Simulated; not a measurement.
`C[SiH](S)[SiH2][AlH2]` + `O[SiH3]` → `C[SiH](S)O[SiH3]` + `[AlH2][SiH3]`  (cleavage of the Si–Si bond)

Gas-phase electronic energies from the program, PBE0-D4/def2-TZVP geometries. CBS: MP2 limit from def2 TZ/QZ plus the TZ coupled-cluster correction, frozen cores. This one scheme is used for every species. Functionals use def2-TZVPP. B3LYP here is the variant with VWN-RPA as its local correlation; programs differ in this. Each species was taken in one conformer, which may not be the lowest. Close contacts that the SMILES don't draw, and that count in the energies: Al···S 2.52 Å in `C[SiH](S)[SiH2][AlH2]`.

`C[SiH](S)[SiH2][AlH2]`:

```xyz
14

C     2.418   -0.149   -0.131
Si    0.611   -0.609   -0.011
S    -0.237    0.312    1.846
Si   -1.095    0.134   -1.415
Al   -2.451    0.117    0.655
H     2.963   -0.442    0.768
H     2.539    0.925   -0.286
H     2.861   -0.663   -0.989
H     0.464   -2.042    0.363
H    -0.041    1.582    1.447
H    -1.267   -0.738   -2.610
H    -0.647    1.482   -1.883
H    -3.228    1.426    1.119
H    -2.892   -1.337    1.129
```

`O[SiH3]`:

Z-matrix (Å, degrees):
```
Si
O 1 1.648
H 1 1.489 2 111.7
H 1 1.489 2 111.7 3 120.9
H 1 1.481 2 105.9 3 -119.6
H 2 0.957 1 117.9 3 -60.5
```

`C[SiH](S)O[SiH3]`:

Cartesian coordinates in Å:
```
C 0.429 1.905 0.752
Si 0.870 0.384 -0.211
S 0.125 0.687 -2.195
O 0.207 -0.949 0.469
Si -1.130 -1.891 0.342
H 0.731 1.789 1.796
H 0.933 2.783 0.342
H -0.649 2.084 0.726
H 2.332 0.147 -0.262
H 0.745 -0.389 -2.707
H -2.364 -1.065 0.408
H -1.116 -2.643 -0.938
H -1.113 -2.844 1.478
```

`[AlH2][SiH3]`:

Z-matrix (Å, degrees):
```
Si
Al 1 2.457
H 1 1.490 2 113.4
H 1 1.492 2 110.7 3 -121.0
H 1 1.492 2 110.6 3 120.9
H 2 1.589 1 121.5 3 0.3
H 2 1.589 1 119.5 3 -179.7
```

| level | ΔE (kJ/mol) | difference from CCSD(T)/CBS |
| --- | --- | --- |
| PBE-D4 | -36.9 | 32.8 |
| r2SCAN-D4 | -58.6 | 11.1 |
| PBE0-D4 | -46.3 | 23.4 |
| B3LYP-D4 | -75.5 | -5.8 |
| ωB97X-V | -71.0 | -1.3 |
| ωB97M-V | -69.4 | 0.3 |
| B2PLYP | -80.7 | -11.0 |
| PBE | -41.6 | 28.1 |
| r2SCAN | -59.4 | 10.3 |
| PBE0 | -50.3 | 19.4 |
| B3LYP | -83.5 | -13.8 |
| HF/def2-TZVPP | -124.2 | -54.5 |
| MP2/def2-TZVPP | -70.3 | -0.6 |
| SCS-MP2/def2-TZVPP | -82.2 | -12.5 |
| CCSD/def2-TZVPP | -80.1 | -10.4 |
| CCSD(T)/def2-TZVPP | -70.7 | -1.0 |
| HF/def2-QZVPP | -127.1 | -57.4 |
| MP2/def2-QZVPP | -70.7 | -1.0 |
| SCS-MP2/def2-QZVPP | -82.7 | -13.0 |
| HF/CBS(def2) | -127.5 | -57.8 |
| MP2/CBS(def2) | -69.3 | 0.4 |
| CCSD/CBS(def2) | -79.1 | -9.4 |
| CCSD(T)/CBS | -69.7 | 0 |

Largest T1 diagnostic among the species: 0.013.

In def2-TZVPP, CCSD(T) changes the Hartree–Fock value by +53.5 kJ/mol (the triples alone add +9.4 kJ/mol) and MP2 changes it by +53.9 kJ/mol. From PBE to PBE0 (25 % exact exchange), in def2-TZVPP and without D4, ΔE moves by −8.8 kJ/mol. The D4 term adds +8.0 kJ/mol with B3LYP and +4.0 kJ/mol with PBE0; it sums over pairs of atoms, weighted by their polarisabilities, and B3LYP, whose exchange is more repulsive, gets the larger term.

CCSD(T)/CBS has its own doubt, a few kJ/mol and more with outer-core shells, so smaller differences from it don't rank the levels.

Wall times of runs on species here (6 to 14 atoms): PBE-D4/def2-TZVPP single point (4 runs), 1.1 to 4.2 s each on 2 to 4 threads; CCSD(T)/def2-QZVPP single point, 3.9 s on one NVIDIA H100 GPU, with 2 threads; r2SCAN-D4/def2-TZVPP single point (4 runs), 2 to 8.5 s each on 2 to 4 threads; wB97M-V/def2-TZVPP single point (4 runs), 3.9 to 25 s each on 2 to 4 threads; MP2/def2-QZVPP single point (3 runs), 4.3 to 42 s each on 2 to 4 threads; CCSD(T)/def2-TZVPP single point (4 runs), 5.5 s to 14 min each on 2 to 4 threads. They ran on Arm Neoverse V1 or Arm Neoverse V2 (where recorded). Some hosts and some GPUs were shared, so the times are rough. The program was a development build.
